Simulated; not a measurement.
## A rate constant, worked out

An elementary step of GeH₃SBr, closed shell (GeH₃SBr ([SH][GeH2][Br]) → GeH₂S ([S][GeH2]) + HBr; Ge–Br, S–H broken or loosened, Br–H formed or tightened). The start structure is the reactant molecule, and the electronic barrier above it is 2.010 eV by CCSD(T) at an estimated basis limit (MP2 extrapolated from triple and quadruple zeta, plus CCSD(T) − MP2 in triple zeta). Program: an electronic-structure code. Basis: def2-TZVPP and def2-QZVPP. Cores are frozen in the correlated methods. Filled d shells of the heavier atoms are correlated. The def2 sets are not built for correlating such inner shells, so the correlated values are less sure here. Extrapolation: Hartree–Fock as exp(−7.88 √X), correlation as X^−2.97. Harmonic wavenumbers at PBE0-D4/def2-TZVP, in cm⁻¹:

Start: 115, 183, 302, 418, 447, 628, 740, 800, 846, 2173, 2195, 2715.

Saddle: 173i, 120, 245, 421, 432, 536, 548, 637, 888, 1744, 2133, 2136.

Work out the transition-state-theory rate constant at 900 K from these numbers alone (harmonic vibrations; rotation, path degeneracy and anharmonicity left out), and the Wigner tunnelling factor. Use 1 cm⁻¹ = 1.2398 × 10⁻⁴ eV and k_B = 8.617 × 10⁻⁵ eV/K.

Zero-point energies, half the sums: start 11562/2 cm⁻¹ = 0.7168 eV; saddle, real modes only, 9840/2 cm⁻¹ = 0.6100 eV.
Barrier with zero-point energy: 2.010 + 0.6100 − 0.7168 = 1.9032 eV.
k_BT = 0.07756 eV, so the barrier is 24.54 k_BT.
Vibrational partition functions from the zero-point level, ln q = −Σ ln(1 − exp(−hν/k_BT)): start 7.029, saddle 6.228.
k = (k_BT/h) exp(ln q‡ − ln q) exp(−E0/k_BT), with log₁₀(k_BT/h in s⁻¹) = 13.27: log₁₀ k = 13.27 + (-0.801 − 24.54)/2.3026 = 2.26, so k ≈ 2 × 10^(2) s⁻¹.
Wigner factor: 1 + (hν‡/k_BT)²/24 = 1 + (0.28)²/24 = 1.00. A change of 1 kcal/mol (0.043 eV) in the barrier would change k by a factor of 1.7 at this temperature.

The T1 diagnostic stays at or below 0.014.

Labels in which every atom is bracketed show which atoms are joined, not bond orders.

For scale, one of the runs: CCSD(T)/def2-TZVPP, 180 basis functions, launched by `dft run in.yaml --threads 4 --pin off --events-out ev --progress --plain --max-ram 9574MiB`. Hardware: 4 CPU threads of an Arm Neoverse V1, shared host. Wall time 65 s; peak host memory 1.7 GiB.
